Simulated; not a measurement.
Reactions of C₃H₁₀AlN, SMILES `C[CH]([AlH2])CN`.

Calculated with an electronic-structure code (gas phase, PBE0-D4/def2-TZVP geometries, no zero-point term in ΔE). CBS: MP2 limit from def2 TZ/QZ plus the TZ coupled-cluster correction, frozen cores. This one scheme is used for every species. For Br, Se outer-core shells are correlated without core-valence functions, which leaves a few kJ/mol of doubt a bond. Scalar relativity is left out up to krypton. Each species was taken in one conformer, which may not be the lowest.

Order these by ΔE at CCSD(T)/CBS, lowest first. (Estimate.)
A. `C[CH]([AlH2])CN` + `N#CO` → `N#COCN` + `C[CH2][AlH2]`
B. `C[CH]([AlH2])CN` + HBr → `[AlH2][Br]` + `CCCN`
C. `C[CH]([AlH2])CN` + `N=C[SeH]` → `[AlH2]/[N]=C\[SeH]` + `CCCN`
D. `C[CH]([AlH2])CN` + H₂Se → `NC[SeH]` + `C[CH2][AlH2]`
E. `C[CH]([AlH2])CN` + H₂ → `CCCN` + `[AlH3]`
F. `C[CH]([AlH2])CN` + `NCS` → `NC[S][AlH2]` + `CCCN`
G. `C[CH]([AlH2])CN` + `CC(O)O` → `CC(O)[O][AlH2]` + `CCCN`
H. `C[CH]([AlH2])CN` + `[SiH3]P` → `[AlH2][SiH2]P` + `CCCN`

B (-2.01 eV), G (-1.66 eV), F (-1.48 eV), C (-1.27 eV), E (-0.41 eV), H (-0.31 eV), A (-0.06 eV), D (+0.06 eV).

Largest T1 diagnostic: 0.014, for `N#CO`.

Wall-clock times of runs on species here (2 to 15 atoms): PBE0-D4/def2-TZVP relaxation (19 runs), 0.15 to 71 s each; PBE0-D4/def2-TZVP vibrational analysis (18 runs), 0.15 s to 4.3 min each. They ran on 2 to 4 threads of various AMD EPYC, Arm Neoverse and Intel Xeon processors (where recorded). Some hosts were shared, so the times are rough. The program was a development build.
